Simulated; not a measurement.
Reaction (formal exchange of groups at a B–C bond): `BC(F)(F)F` + `FC1C=N1` → `BC1C=N1` + tetrafluoromethane

Isolated molecules relaxed with PBE0-D4/def2-TZVP; ΔE leaves out vibrations. CCSD(T)/CBS is the MP2 limit (def2-TZVPP, def2-QZVPP) plus CCSD(T) − MP2 in def2-TZVPP, frozen cores. Functionals use def2-TZVPP. HSE06 is defined as in plane-wave codes.

```tsv
level	ΔE (kcal/mol)	difference from CCSD(T)/CBS
LDA (SPW92)	-17.6	-1.3
BLYP-D4	-13.9	2.4
r2SCAN-D4	-17.5	-1.2
PBE0-D4	-16.6	-0.3
ωB97X-V	-14.2	2.1
HSE06	-16.5	-0.2
RPA@PBE/def2-TZVPP	-16.2	0.1
HF/def2-SVP	-16.1	0.2
CCSD(T)/def2-SVP	-20.5	-4.2
CCSD(T)/def2-TZVPP	-17.4	-1.1
CCSD(T)/CBS	-16.3	0
```

Largest T1 diagnostic among the species: 0.013.

In def2-TZVPP, CCSD(T) changes the Hartree–Fock value by −1.9 kcal/mol (the triples alone add −0.7 kcal/mol) and MP2 changes it by −3.3 kcal/mol. Leaving LDA and LC-ωPBE aside and taking each functional with its dispersion term where it has one, the values, not all of them listed here, spread over 4.6 kcal/mol, from B97M-V to BLYP-D4. LDA lies −2.2 kcal/mol from PBE without D4. From BLYP to BHLYP (50 % exact exchange), in def2-TZVPP and without D4, ΔE moves by −1.7 kcal/mol.

CCSD(T)/CBS has its own doubt, a few kJ/mol and more with outer-core shells, so smaller differences from it don't rank the levels.

Wall-clock times of runs on species here (5 to 8 atoms): BLYP-D4/def2-TZVPP single point (4 runs), 1.2 to 1.8 s each; PBE0-D4/def2-TZVPP single point (4 runs), 1.4 to 2.1 s each; MP2/def2-QZVPP single point (4 runs), 8.5 to 15 s each; PBE0-D4/def2-TZVP vibrational analysis (4 runs), 22 to 88 s each. They ran on 2 threads of Arm Neoverse V1 (where recorded). Some hosts were shared with other jobs. The program was a development build.
